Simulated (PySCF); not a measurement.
Choosing a molecule for a target property.

Species are written as SMILES; each is one conformer at its optimised geometry, gas phase, non-relativistic unless stated. Electronic properties by PySCF.

The conformers computed, where there is a choice (atom-mapped SMILES and torsion angles):
- `[CH:1]#[C:2][C@@H:3]([CH3:4])[CH2:5][F:6]`: C2–C3–C5–F6 172°
- `[O:1]=[C:2]1[O:3][CH2:4][C@H:5]([CH:6]([Cl:7])[Cl:8])[O:9]1`: C4–C5–C6–Cl7 69°

**Question.** Wanted: lowest triplet excitation (Tamm–Dancoff) between 5 eV and 6 eV (TDA PBE0/def2-SVPD) and lowest singlet excitation above 4 eV (TDDFT PBE0/def2-SVPD), at GFN2-xTB geometries. Which candidate meets both?
A. `C#C[C@@H](C)CF`
B. `C(=C1\[C@@H](C1)F)/C`
C. `N#CC1=CC(=O)[C@H](F)C1=O`
D. `C(Cl)([C@@H]1OC(OC1)=O)Cl`

**Answer.** A. Computed values:
```csv
species,lowest triplet excitation (Tamm–Dancoff),lowest singlet excitation
N#CC1=CC(=O)[C@H](F)C1=O,2.34 eV,2.74 eV
C(=C1\[C@@H](C1)F)/C,4.19 eV,6.23 eV
C#C[C@@H](C)CF,5.46 eV,6.75 eV
C(Cl)([C@@H]1OC(OC1)=O)Cl,6.36 eV,7.00 eV
```

**Question.** Wanted: dipole moment above 2.5 D (PBE0/def2-SVPD) and HOMO–LUMO gap above 6 eV (PBE0/def2-SVPD), at GFN2-xTB geometries. Which candidate meets both?
A. `C#C[C@@H](C)CF`
B. `N#CC1=CC(=O)[C@H](F)C1=O`
C. `C(=C1\[C@@H](C1)F)/C`
D. `C(Cl)([C@@H]1OC(OC1)=O)Cl`

**Answer.** D. Computed values:
```csv
species,dipole moment,HOMO–LUMO gap
C#C[C@@H](C)CF,1.22 D,8.73 eV
C(=C1\[C@@H](C1)F)/C,2.13 D,7.22 eV
N#CC1=CC(=O)[C@H](F)C1=O,2.84 D,4.33 eV
C(Cl)([C@@H]1OC(OC1)=O)Cl,4.59 D,8.35 eV
```

Cost: 4 timed runs behind this (TDDFT PBE0/def2-SVPD; inputs of 12 to 13 atoms) took 18 to 47 s of wall time each, on one thread of various Arm Neoverse and Intel Xeon processors. The hosts were shared, so the times are rough.
